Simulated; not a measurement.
The numbers below are computed, except where a source is named.
Ra I, configuration [Rn] 7s2. Level of theory: non-relativistic Kohn-Sham, exchange-only PBE, spin-polarised, spherical densities, point nucleus; relativity is left out, which matters for an element this heavy (a radial shooting solver on a logarithmic mesh with Libxc functionals).

Unscreened Slater integrals over Kohn-Sham orbitals (hartree). They are taken over the spin-up orbitals.

\begin{tabular}{lr}
integral & value \\ \hline
F0(7s,7s) & 0.16770 \\
F0(7s,6p) & 0.21007 \\
G1(7s,6p) & 0.013824 \\
F0(7s,6s) & 0.21262 \\
G0(7s,6s) & 0.0076542 \\
F0(7s,5d) & 0.22080 \\
G2(7s,5d) & 0.0051648 \\
F0(6p,6p) & 0.41807 \\
F2(6p,6p) & 0.22831 \\
F0(6p,6s) & 0.44427 \\
G1(6p,6s) & 0.30210 \\
F0(6p,5d) & 0.51529 \\
F2(6p,5d) & 0.16045 \\
G1(6p,5d) & 0.044281 \\
G3(6p,5d) & 0.043033 \\
F0(6s,6s) & 0.47761 \\
F0(6s,5d) & 0.57590 \\
G2(6s,5d) & 0.068277 \\
F0(5d,5d) & 0.91275 \\
F2(5d,5d) & 0.48484 \\
F4(5d,5d) & 0.32933 \\
\end{tabular}

The calculation behind this took 0.44 s of wall time on one thread (processor not recorded).
